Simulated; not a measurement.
Results of a calculation; reference values are marked as such.
All-electron atom: the roentgenium ion Rg11+ in [Xe] 4f14 5d10 5f14 6s1 6p6 6d1 (not the ground configuration).

Code: a radial shooting solver on a logarithmic mesh with Libxc functionals. Model: scalar-relativistic Kohn-Sham, r2SCAN, spin-polarised, spherical densities, finite nucleus; open shells are filled with parallel spins first (spin-orbit coupling, left out, can overturn this in heavy ions); meta-GGA in the generalised Kohn-Sham scheme; Fermi nuclear charge, rms radius 6.05 fm (estimated from 0.836 A^(1/3) + 0.57 fm).

Energy parts (eV):
total: -1244979.71
kinetic: 1634912.65
electron-nucleus: -3288918.70
Hartree: 427083.84
exchange-correlation: -18057.51

Orbitals (lengths in bohr, moments of r in powers of bohr; r(90%) holds 90 % of the orbital's charge):
orbital  occ.  eigenvalue (eV)  r(90%)
1s up       1        -187849.0  0.0190
1s down     1        -187848.8  0.0190
2s up       1        -38251.72  0.0663
2s down     1        -38251.52  0.0663
2p up       3        -28970.91  0.0692
2p down     3        -28970.72  0.0692
3s up       1        -10369.92   0.161
3s down     1        -10369.80   0.161
3p up       3        -7885.231   0.178
3p down     3        -7885.112   0.178
3d up       5        -6342.628   0.169
3d down     5        -6342.457   0.169
4s up       1        -3077.055   0.333
4s down     1        -3076.765   0.333
4p up       3        -2271.282   0.376
4p down     3        -2271.004   0.376
4d up       5        -1681.559   0.396
4d down     5        -1681.237   0.396
4f up       7        -1130.617   0.390
4f down     7        -1130.316   0.389
5s up       1        -917.1002   0.650
5s down     1        -916.5398   0.650
5p up       3        -651.4990   0.754
5p down     3        -651.0005   0.753
5d up       5        -437.0660   0.864
5d down     5        -436.3891   0.862
6s up       1        -299.3391    1.30
6s down     0        -296.8737    1.30
5f up       7        -238.8588    1.07
5f down     7        -237.7998    1.06
6p up       3        -222.5855    1.55
6p down     3        -219.9765    1.55
6d up       1        -157.5824    1.89
6d down     0        -155.2386    1.89

The highest occupied level is 6d up at -157.58 eV. The configuration is held as typed, so some empty levels lie below it. Spin moment in Bohr magnetons: 2. The spin density at the nucleus is 14049 e/bohr^3 (1s 56, 2s 11, 3s 20, 4s 19, 5s 31, 6s 13911). The electron density at the nucleus is 3.694e+07 e/bohr^3 (large components only).

Time and hardware: the calculation behind this needed 0.39 s of wall time on one thread (processor not recorded).
